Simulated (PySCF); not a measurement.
Rn+: excitation energy

Rn+ [Xe] 4f14 5d10 6s2 6p5 (2P) → Rn+ [Xe] 4f14 5d10 6s2 6p4 7s1 (4P), as a difference of total energies. All numbers are calculated (PySCF 2.14, the spin-free X2C one-electron Hamiltonian (Gaussian nucleus), in aug-cc-pVQZ-DK3 (10s9p7d4f2g, 118 functions)). Correlated levels: valence: [Xe] 4f14 5d10 frozen. The calculations carry no spin-orbit coupling.

```tsv
method	excitation energy (eV)
UHF	9.853
MP2 (valence)	10.200
SCS-MP2 (valence)	10.366
CCSD (valence)	10.239
CCSD(T) (valence)	10.231
```

**Question.** How much does correlation contribute at CCSD(T) (valence)?

**Answer.** 10.231 − (9.853) = 0.378 eV, measured against UHF.

Spin-orbit coupling is strong in these open shells (close to jj coupling). The scalar numbers leave it out and a first-order estimate fails, so it can dominate the gap to the real levels.

The promoted electron is Rydberg-like, and one or two diffuse shells describe it only roughly, which tends to raise the upper state.
